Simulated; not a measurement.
CBrS₂ (charge -1), closed shell: a pair in one relaxed arrangement.

Input (in.yaml):

```yaml
crystal:
  periodic: [false, false, false]
  atoms:
    - {symbol: Br, position_ang: [0.415921, -0.206742, -3.340535]}
    - {symbol: S, position_ang: [-0.931353, 0.123577, 2.459456]}
    - {symbol: C, position_ang: [-0.102454, 0.071070, 1.120762]}
    - {symbol: S, position_ang: [0.617786, 0.012096, -0.239685]}
basis:
  gaussian: {orbitals: "def2-TZVPPD.json"}
total_charge: -1
hamiltonian: {xc: {name: B2PLYP}}
```

The basis file named in the input lies beside it (Basis Set Exchange, JSON).

Run by:

```bash
dft run in.yaml --threads 4 --pin off --events-out ev --progress --plain --max-ram 9574MiB
```

Output of the program:

```
Functional definition: B2PLYP
  name "B2PLYP"
  cite "Grimme, J. Chem. Phys. 124, 034108 (2006) doi:10.1063/1.2148954"
  cite "Becke, Phys. Rev. A 38, 3098 (1988) doi:10.1103/PhysRevA.38.3098"
  cite "Lee, Yang & Parr, Phys. Rev. B 37, 785 (1988) doi:10.1103/PhysRevB.37.785"
  parameter a = 0.53
  parameter c = 0.27
  exchange = (1 - a)*b88_x + a*exact_x
  correlation = (1 - c)*lyp_c + c*(mp2_os + mp2_ss)
1185 factors; integrals over basis functions are off by at most 7.3e-4 eV
mean field evaluation 1: about -92731.4816 eV, gradient 1.5e1 eV
mean field evaluation 2: about -92731.5870 eV, gradient 1.5e1 eV
mean field evaluation 4: about -92732.5042 eV, gradient 3.9e0 eV
mean field evaluation 8: about -92732.5362 eV, gradient 6.9e-1 eV
mean field evaluation 16: about -92732.5373 eV, gradient 7.2e-4 eV
mean field -92732.53727808 eV, -3407.8578885981 hartree, gradient 3.8e-6 eV, S^2 0.000000; 0 other end points of the search recorded, 0 dependent functions left out
20 core orbitals not correlated: weight in the atoms' cores, before any rotation towards them, 1.000 or more for the frozen orbitals, at most 0.000 for the correlated occupied ones
reference -92732.53744349 eV, -3407.8578946768 hartree; 17, 17 occupied and 159, 159 virtual orbitals, 1185 factors
second order -26.67990509 eV of doubles, -0.00000000 eV of singles
Total energy: -92739.74101787 eV, -3408.1226211524 hartree
```

The run took about 4.2 s on 4 CPU threads of an Arm Neoverse V1 (shared host).
